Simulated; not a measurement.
Isolated molecules relaxed with PBE0-D4/def2-TZVP; ΔE leaves out vibrations. CCSD(T)/CBS adds triple-zeta CCSD(T) − MP2 to the extrapolated MP2 energy (def2 sets, frozen cores). Functionals use def2-TZVPP. B3LYP here is the variant with VWN-RPA as its local correlation; programs differ in this. def2 core potentials past Kr. For I, Sn outer-core shells are correlated without core-valence functions, which leaves a few kJ/mol of doubt a bond. One conformer a species, not always the lowest.

`[I][SnH2][I]` + `OB([SiH3])CF` → `[F][SnH2][I]` + `OB([SiH3])CI`  (redistribution)

```csv
level,ΔE (kJ/mol),difference from CCSD(T)/CBS
PBE-D4,-6.4,3.3
r2SCAN-D4,-5.6,4.1
PBE0-D4,2.6,12.3
B3LYP-D4,-1.4,8.3
ωB97X-V,0.2,9.9
ωB97M-V,-0.9,8.8
B2PLYP,-4.5,5.2
PBE,-3.5,6.2
r2SCAN,-4.8,4.9
PBE0,5.0,14.7
B3LYP,3.4,13.1
HF/def2-TZVPP,23.1,32.8
MP2/def2-TZVPP,-15.8,-6.1
SCS-MP2/def2-TZVPP,-13.0,-3.3
CCSD/def2-TZVPP,-5.0,4.7
CCSD(T)/def2-TZVPP,-11.2,-1.5
HF/def2-QZVPP,20.2,29.9
MP2/def2-QZVPP,-16.0,-6.3
SCS-MP2/def2-QZVPP,-13.1,-3.4
HF/CBS(def2),19.8,29.5
MP2/CBS(def2),-14.3,-4.6
CCSD/CBS(def2),-3.6,6.1
CCSD(T)/CBS,-9.7,0
```

Largest T1 diagnostic among the species: 0.013.

From PBE to PBE0 (25 % exact exchange), in def2-TZVPP and without D4, ΔE moves by +8.5 kJ/mol. In def2-TZVPP, CCSD(T) changes the Hartree–Fock value by −34.2 kJ/mol (the triples alone add −6.1 kJ/mol) and MP2 changes it by −38.8 kJ/mol. The D4 term adds −4.8 kJ/mol with B3LYP and −2.4 kJ/mol with PBE0; it sums over pairs of atoms, weighted by their polarisabilities, and B3LYP, whose exchange is more repulsive, gets the larger term.

CCSD(T)/CBS has its own doubt, a few kJ/mol and more with outer-core shells, so smaller differences from it don't rank the levels.

Wall-clock times of runs on species here (5 to 11 atoms): PBE-D4/def2-TZVPP single point (4 runs), 1.7 to 3.1 s each; B3LYP-D4/def2-TZVPP single point (4 runs), 2.8 to 6 s each; B97M-V/def2-TZVPP single point (2 runs), 6 to 9 s each; wB97M-V/def2-TZVPP single point (4 runs), 7.5 to 15 s each; PBE0-D4/def2-TZVP relaxation (4 runs), 12 to 43 s each; CCSD(T)/def2-TZVPP single point (4 runs), 29 s to 5.7 min each. They ran on 2 to 4 threads of Arm Neoverse V1 or Arm Neoverse V2 (where recorded). Some hosts were shared with other jobs. The program was a development build.
